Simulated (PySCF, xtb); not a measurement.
C4H5F, SMILES C1[C@H](C=C1)F.

xtb with GFN2-xTB at its own geometry gives an orbital gap of 5.09 eV and a dipole moment of 2.31 D.

Geometry: PBE0-D3(BJ)/def2-SVP. The structure was generated by enumeration; whether it is a known compound was not checked.

Question: What does PySCF with PBE/def2-TZVP give? (Estimate from the structure and the level; the computed values follow.)

Answer: gap 5.34 eV (levels -6.57 and -1.23 eV), dipole 1.73 D.
